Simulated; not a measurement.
C3H4BrF can be A, `FC/C=C/Br`, or B, `C/C(F)=C/Br`.

Gas-phase electronic energies from the program, PBE0-D4/def2-TZVP geometries. CCSD(T)/CBS is the MP2 limit (def2-TZVPP, def2-QZVPP) plus CCSD(T) − MP2 in def2-TZVPP, frozen cores. Double bonds are as drawn, so ΔE can hold a change between cis and trans. DFT in def2-TZVPP. B3LYP here is the variant with VWN-RPA as its local correlation; programs differ in this. For Br outer-core shells are correlated without core-valence functions, which leaves a few kJ/mol of doubt a bond. Scalar relativity is left out up to krypton. Each species was taken in one conformer, which may not be the lowest.

A:

Z-matrix (Å, degrees):
```
C
C 1 1.487
F 1 1.386 2 110.2
H 1 1.094 2 111.4 3 120.1
H 1 1.095 2 110.9 3 -118.3
C 2 1.322 1 121.6 3 -120.9
H 2 1.085 1 117.4 3 59.6
Br 6 1.875 2 123.6 1 -178.3
H 6 1.083 2 123.4 1 1.3
```

B:

```xyz
9

C     0.127    1.209    0.081
C     0.122   -0.201   -0.371
F     0.596   -0.357   -1.609
C    -0.295   -1.246    0.328
Br   -0.266   -2.997   -0.322
H     1.145    1.608    0.059
H    -0.484    1.821   -0.588
H    -0.264    1.293    1.093
H    -0.680   -1.131    1.329
```

Which is lower in electronic energy at CCSD(T)/CBS, and by how much? (An estimate is asked.)

Computed: B, by 4.6 kcal/mol.

Give E(B) − E(A) in kcal/mol with CCSD/def2-TZVPP, CCSD(T)/def2-TZVPP, PBE0-D4, B3LYP-D4, B2PLYP, HF/def2-TZVPP, PBE-D4. (Best estimate.)

The program gave: CCSD/def2-TZVPP -4.5, CCSD(T)/def2-TZVPP -4.7, PBE0-D4 -6.1, B3LYP-D4 -5.2, B2PLYP -4.9, HF/def2-TZVPP -3.7, PBE-D4 -6.2. None reverses the order clearly.

Largest T1 diagnostic: 0.010.

In def2-TZVPP, CCSD(T) changes the Hartree–Fock value by −1.0 kcal/mol (the triples alone add −0.2 kcal/mol) and MP2 changes it by −1.3 kcal/mol.

Wall times of runs on species here (9 atoms): PBE-D4/def2-TZVPP single point (2 runs), 2 to 2.3 s each; PBE0-D4/def2-TZVPP single point (2 runs), 2.6 s each; B3LYP-D4/def2-TZVPP single point (2 runs), 3.7 to 4.1 s each; PBE0-D4/def2-TZVP relaxation (2 runs), 22 to 31 s each; PBE0-D4/def2-TZVP vibrational analysis, 1.9 min; CCSD(T)/def2-TZVPP single point (2 runs), 2.2 to 2.7 min each. They ran on 4 threads of AMD EPYC 7B13 or Arm Neoverse V1. The hosts were shared with other jobs. The program was a development build.
